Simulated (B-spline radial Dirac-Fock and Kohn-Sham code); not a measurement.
**Elastic scattering of 68.8 eV electrons by the Ac atom**

Calculated with an atomic code on a B-spline grid, using relativistic (Dirac) partial waves in the static field of the Dirac-Fock atom with Furness-McCarthy exchange, without polarisation or absorption potentials. Below a few hundred eV the neglected polarisation potential matters, most of all at small angles.

| θ (°) | dσ/dΩ (Å²/sr) | Sherman function |
| --- | --- | --- |
| 0 | 66.2 | 0.000 |
| 10 | 33.1 | 0.006 |
| 20 | 4.89 | 0.010 |
| 30 | 0.251 | -0.288 |
| 40 | 0.574 | -0.064 |
| 50 | 0.622 | 0.077 |
| 60 | 0.261 | 0.330 |
| 70 | 0.140 | 0.429 |
| 80 | 0.259 | -0.004 |
| 90 | 0.289 | -0.194 |
| 100 | 0.264 | -0.291 |
| 110 | 0.441 | -0.127 |
| 120 | 0.703 | -0.018 |
| 130 | 0.618 | 0.034 |
| 140 | 0.180 | 0.123 |
| 150 | 0.0875 | -0.050 |
| 160 | 0.933 | -0.032 |
| 170 | 2.28 | -0.012 |
| 180 | 2.95 | 0.000 |

The total elastic cross section is 14.3 Å², the first transport cross section 6.02 Å² and the second, weighted with (3/2) sin²θ, 5.12 Å². The mean deflection is ⟨1 − cos θ⟩ = 0.422, and 22 % of the collisions scatter beyond 90°.

On this grid of angles the cross section has minima near 30°, 70°, 100°, 150°, from interference among the few low partial waves with large phase shifts.

Phase shifts modulo π (rad) for κ = −1 to −5: 0.077, 0.618, 0.786, 0.107, 1.444.
